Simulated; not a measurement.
`C[Si](O)(Cl)Cl` → `Cl[Si]Cl` + CH₃OH at 400 K and 1 bar (silylene formation by 1,1-elimination).

Computed with an electronic-structure code on PBE0-D4/def2-TZVP structures; ΔE is electronic, products minus reactants. CCSD(T)/CBS adds triple-zeta CCSD(T) − MP2 to the extrapolated MP2 energy (def2 sets, frozen cores). This one scheme is used for every species. Each species was taken in one conformer, which may not be the lowest.

```csv
species,CCSD(T)/CBS energy (Eh),H − E (kJ/mol),S (J/(mol·K))
`C[Si](O)(Cl)Cl`,-1324.45331,178.6,391.6
`Cl[Si]Cl`,-1208.69388,25.2,297.3
CH₃OH,-115.61712,151.2,252.6
```

H − E and S are ideal-gas, rigid-rotor, harmonic terms from PBE0-D4/def2-TZVP, for one conformer and one mirror image of each species. 1 Eh = 2625.50 kJ/mol, R = 8.31446 J/(mol·K).

Task: By hand: ΔE, ΔH, ΔS and ΔG.

Result: ΔE = (-1208.69388) + (-115.61712) − (-1324.45331) = 0.14231 Eh = 373.6 kJ/mol. Δ(H − E) = 25.2 + 151.2 − 178.6 = -2.2, so ΔH = 371.4 kJ/mol. ΔS = 297.3 + 252.6 − 391.6 = 158.3 J/(mol·K). ΔG = 371.4 − 400 × (158.3)/1000 = 308.1 kJ/mol.

Task: By hand: the equilibrium constant, and the temperature at which ΔG would vanish if ΔH and ΔS stayed fixed.

Result: log₁₀ K = −ΔG/(RT ln 10) = -40.2. ΔG = 0 at ΔH/ΔS = 2346 K.

The number of gas molecules changes by +1, which sets the sign of ΔS. A doubt of 5 kJ/mol in ΔE shifts log₁₀ K by 0.7 here. Other conformers and mirror images would add mixing entropy, several J/(mol·K) or more a flexible species. These are equilibria of isolated gas molecules and say nothing of rates. Largest T1 diagnostic: 0.013 (customary marks: 0.02 for closed shells, 0.045 for open ones).

Wall times of runs on species here (3 to 9 atoms): PBE0-D4/def2-TZVP relaxation (3 runs), 6 to 28 s each; PBE0-D4/def2-TZVP vibrational analysis (3 runs), 7.5 s to 2.1 min each. They ran on 2 to 4 threads of Arm Neoverse V1 (where recorded). Some hosts were shared with other jobs. The program was a development build.
